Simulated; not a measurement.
Two structures of CH12N2Si, closed shell, reached by relaxing down either side of one saddle point (PBE0-D4/def2-TZVP). Energies are electronic, without zero-point energy. Computed with an electronic-structure code (basis: def2-TZVPP and def2-QZVPP); correlated methods freeze the cores. Extrapolation: Hartree–Fock as exp(−7.88 √X), correlation as X^−2.97. First:

Si1  (-0.002, 0.577, -1.816)
C2  (0.732, -1.085, -1.381)
H3  (0.760, 1.160, -2.962)
H4  (0.129, 1.553, -0.697)
H5  (-1.424, 0.490, -2.231)
H6  (-1.072, -0.027, 1.489)
N7  (-1.785, -0.245, 0.794)
H8  (1.118, 1.024, 1.365)
N9  (0.923, 0.509, 2.216)
H10  (0.176, -1.519, -0.550)
H11  (0.678, -1.764, -2.235)
H12  (1.784, -0.986, -1.100)
H13  (-2.315, -1.040, 1.130)
H14  (-2.424, 0.539, 0.755)
H15  (1.545, -0.290, 2.229)
H16  (1.177, 1.103, 2.995)
(Å)

Second:

Si1  (-1.499, 0.509, -1.108)
C2  (2.486, -0.897, -0.932)
H3  (-2.304, 0.770, -2.339)
H4  (-0.305, 1.386, -1.151)
H5  (-1.120, -0.924, -1.107)
H6  (-0.572, 0.235, 1.714)
N7  (-2.334, 0.831, 0.380)
H8  (1.841, -0.652, -0.086)
N9  (0.356, -0.087, 1.978)
H10  (2.781, -1.946, -0.879)
H11  (1.953, -0.722, -1.867)
H12  (3.380, -0.272, -0.907)
H13  (-3.118, 0.239, 0.610)
H14  (-2.570, 1.792, 0.581)
H15  (0.242, -0.899, 2.572)
H16  (0.784, 0.637, 2.542)
(Å)

Task: Which bonds change from the first to the second?

Result: CH₆Si ([CH3][SiH3]) + NH₃ + NH₃ → SiNH₅ ([NH2][SiH3]) + CH₄ + NH₃; bonds formed: Si1–N7, C2–H8, H6–N9; bonds broken: Si1–C2, H6–N7, H8–N9.

Task: Give the saddle point's structure and its height above each. (To be estimated.)

Result: Computed: 231.6 kJ/mol above the first and 268.8 kJ/mol above the second (CCSD(T) at an estimated basis limit (MP2 extrapolated from triple and quadruple zeta, plus CCSD(T) − MP2 in triple zeta)).
```
16
angstrom
Si -0.6103 0.1970 -0.9868
C 1.3954 -0.5094 -0.8523
H -0.9890 0.3030 -2.4386
H 0.0461 1.5832 -0.8382
H -0.9684 -1.2877 -0.7831
H -0.4838 0.1999 1.5223
N -1.7908 0.6385 0.2984
H 0.8683 -0.2963 0.5408
N 0.4991 -0.1440 1.6938
H 1.6465 -1.5554 -0.6417
H 1.2503 -0.4788 -1.9441
H 2.2507 0.1528 -0.6743
H -2.6094 0.0467 0.3732
H -2.0556 1.6151 0.3430
H 0.4985 -1.0159 2.2087
H 1.0523 0.5515 2.1791
```

The T1 diagnostic stays at or below 0.010. The end structure is not quite a true minimum (one mode of 30i cm⁻¹).

Labels in which every atom is bracketed show which atoms are joined, not bond orders.

For scale, one of the runs: CCSD(T)/def2-TZVPP, 303 basis functions, launched by `dft run in.yaml --threads 8 --pin off --events-out ev --progress --plain --max-ram 19148MiB`. Time: 2.6 min of wall clock on 8 CPU threads of an Arm Neoverse V2; the host was shared. Peak host memory: 11 GiB.
